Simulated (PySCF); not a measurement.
# Basis-set dependence of excited states

Compound: CH₉NOSi₂.
InChI=1S/CH9NOSi2/c1-2(4)5-3/h3H,5H2,1,4H3

TDDFT with PBE0 (PySCF), vertical singlets, core orbitals frozen in the response, spherical d and f functions. Geometry: PBE0-D3(BJ)/def2-SVP, one conformer, isolated molecule.

**Question.** How do the low singlets change with the basis? Take 6-31G*, 6-31+G*, def2-SVP, def2-SVPD, aug-cc-pVDZ, def2-TZVP and def2-TZVPD.

**Answer.** 

```csv
basis,functions,diffuse,S1 (eV),S2 (eV),S3 (eV),S4 (eV),S5 (eV),LUMO (eV),α (au)
6-31G*,96,no,6.35,7.23,7.50,8.08,8.13,0.80,62.0
6-31+G*,116,yes,5.89,6.32,6.55,7.00,7.11,-0.16,70.9
def2-SVP,123,no,6.44,7.34,7.41,7.97,8.11,0.76,66.4
def2-SVPD,183,yes,6.06,6.59,6.91,6.99,7.34,0.07,78.0
aug-cc-pVDZ,204,yes,5.75,6.19,6.29,6.63,6.77,-0.34,79.8
def2-TZVP,221,no,6.12,6.78,7.08,7.57,7.62,0.25,74.1
def2-TZVPD,281,yes,5.90,6.37,6.60,6.81,7.11,-0.17,78.9
```

States are compared by their number. Against the largest diffuse basis here (def2-TZVPD, itself not a converged limit), sets without diffuse functions differ by up to 0.54 eV in S1 and 1.02 eV in S5; the smaller diffuse sets differ by up to 0.16 and 0.34 eV. State by state, the largest deviation of a set without diffuse functions is S1 0.54, S2 0.96, S3 0.90, S4 1.27, S5 1.02 eV. The same number needn't mean the same state in each row. Against def2-TZVPD the polarisability deviates by -21% in 6-31G*, -10% in 6-31+G*, -16% in def2-SVP, -1% in def2-SVPD, +1% in aug-cc-pVDZ, -6% in def2-TZVP. A single + in a Pople set puts diffuse functions on heavy atoms only.

Without π bonds the low states are Rydberg-like; a valence basis with one diffuse set may place them up to an eV too high.

Wall-clock times with 14 atoms in the input: TDDFT PBE0/6-31G*, 8.8 s; TDDFT PBE0/6-31+G*, 12 s; TDDFT PBE0/def2-SVP, 13 s; TDDFT PBE0/aug-cc-pVDZ, 27 s; TDDFT PBE0/def2-TZVP, 31 s; TDDFT PBE0/def2-SVPD, 36 s; TDDFT PBE0/def2-TZVPD, 45 s. They ran on one thread of Arm Neoverse V2 or Intel Xeon Platinum 8488C. This isn't a like-for-like benchmark. The hosts were shared with other jobs, which can slow a run.
